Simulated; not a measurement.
System: BH (charge 0, singlet). 
Coordinates optimised at B3LYP-D3(BJ)/def2-TZVP:
```
B
H 1 1.2331
```

Wanted: vertical electron affinity (to the doublet state of charge -1; a negative value means that the extra electron is unbound and the number depends on the basis; each state is the SCF solution reached for its spin; the UHF <S^2> is 1.13 for the doublet (pure: 0.75); for the doublet T1 is 0.116; for the singlet the Hartree-Fock reference is unstable and T1 is 0.014), in eV. Correlated levels leave the core frozen; radicals and triplets are spin-unrestricted; no spin-orbit term is included. No relativistic terms. Anions need diffuse functions: plain sets have none, and the def2-D sets add few, on some elements no p functions. CBS marks a two-point X^-3 extrapolation of the correlation energy; Hartree-Fock from the larger set. [CCSD(T)-MP2]/basis is that difference in the basis named.

```json
[
 {"level": "HF/def2-TZVPPD", "program": "unnamed code", "vertical electron affinity (eV)": "-0.45", "minus last row": "-0.51"},
 {"level": "SVWN5/def2-TZVPD", "program": "unnamed code", "vertical electron affinity (eV)": "0.34", "minus last row": "0.28"},
 {"level": "PBE/def2-TZVPD", "program": "unnamed code", "vertical electron affinity (eV)": "0.26", "minus last row": "0.20"},
 {"level": "B3LYP/def2-TZVPD", "program": "unnamed code", "vertical electron affinity (eV)": "0.18", "minus last row": "0.12"},
 {"level": "PBE0/def2-TZVPD", "program": "unnamed code", "vertical electron affinity (eV)": "0.20", "minus last row": "0.14"},
 {"level": "wB97X/def2-TZVPD", "program": "unnamed code", "vertical electron affinity (eV)": "0.04", "minus last row": "-0.02"},
 {"level": "MP2/def2-QZVPPD", "program": "unnamed code", "vertical electron affinity (eV)": "-0.15", "minus last row": "-0.21"},
 {"level": "CCSD(T)/def2-SVPD", "program": "unnamed code", "vertical electron affinity (eV)": "-0.40", "minus last row": "-0.46"},
 {"level": "RI-MP2/CBS(aug-cc-pVTZ,aug-cc-pVQZ)+[CCSD(T)-MP2]/aug-cc-pVDZ", "program": "unnamed code", "vertical electron affinity (eV)": "0.01", "minus last row": "-0.05"},
 {"level": "CCSD(T)/CBS(aug-cc-pVTZ,aug-cc-pVQZ)", "program": "unnamed code", "vertical electron affinity (eV)": "0.06", "minus last row": "0.00"}
]
```
